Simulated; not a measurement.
Born–Oppenheimer molecular dynamics of Cl2FGe2H5 (10 atoms, charge 0, multiplicity 1). It starts at the highest image of a converged band. Of that band: Neighbouring images differ by up to 2.4 eV, so the band resolves the path poorly. A vibrational analysis at the climbing image gives one clearly imaginary mode, 1475i cm⁻¹: a first-order saddle point.

The calculation used RHF/def2-SVP.

```
ensemble                      : NVE (velocity Verlet)
time step                     : 0.5 fs
steps asked                   : 200
starting velocities drawn for : 100 K
seed                          : 8095
```

First frame:

```xyz
10
Properties=species:S:1:pos:R:3
Ge -0.280 -0.025 -0.044
H 0.040 0.311 1.686
Cl 1.912 -0.231 -0.147
Cl -0.634 1.874 -0.961
Ge -1.196 -2.100 -0.949
H -1.172 -3.111 0.196
H -2.620 -1.805 -1.407
H -0.307 -2.560 -2.104
F -1.967 0.089 1.111
H -0.869 0.271 1.709
```

Task: What does the run give?

Result: The run went to its last step.

```yaml
steps_done: 200
time_covered: 100 fs
mean_temperature_over_the_second_half: 1996 K
spread_of_the_potential_energy_over_the_second_half: 10.7 meV per atom
mean_potential_energy_of_the_second_half_above_the_start: -196.3 meV per atom
```

The conserved energy stayed within 0.95 meV per atom of its start (net change -0.81 meV per atom), so the integration is sound. The kinetic energy rose, since the run started high on the potential surface and went downhill. It ends in pieces (Cl2Ge2H4 + FH), so much of that is their flight and rotation, not heat. A run of 0.1 ps of so small a system gives no equilibrium averages. The orbitals stay closed-shell, which can raise the energy where a bond breaks towards radicals; this wasn't checked here.

Task: What happens to the structure?

Result: Between its relaxed ends the band would form Ge1–F9, H2–H10 and break Ge1–H2, F9–H10. These pairs go: Ge1–F9 2.05 → 5.32 Å, H2–H10 0.91 → 4.14 Å, Ge1–H2 1.79 → 1.66 Å, F9–H10 1.26 → 0.89 Å. In the last frame they stand as before the step (other bonds may differ from the relaxed reactants and products). Also parted: Ge1–H10 1.87 → 4.55 Å. It ends as Cl2Ge2H4 + FH. Pairs count as bonded within 1.25 times the sum of covalent radii (0.12 Å more for H–H). The details hang on the random start.

Task: How do temperature and energy run in time?

Result: 
| time (fs) | T (K) | potential energy less start (eV) | conserved less start (meV/atom) |
| --- | --- | --- | --- |
| 0 | 100 | 0.000 | 0.00 |
| 8 | 116 | -0.016 | 0.04 |
| 16 | 784 | -0.715 | -0.73 |
| 24 | 1239 | -1.185 | -0.72 |
| 32 | 1691 | -1.653 | -0.75 |
| 40 | 1863 | -1.827 | -0.42 |
| 48 | 1942 | -1.906 | -0.12 |
| 56 | 1911 | -1.873 | 0.05 |
| 64 | 1917 | -1.877 | 0.11 |
| 72 | 1869 | -1.827 | 0.22 |
| 80 | 1925 | -1.886 | 0.12 |
| 88 | 1973 | -1.936 | 0.03 |
| 96 | 2031 | -1.998 | -0.18 |

Run time: 7.3 min on 4 threads of Arm Neoverse V1, with other jobs on the host, peak memory 0.42 GiB.
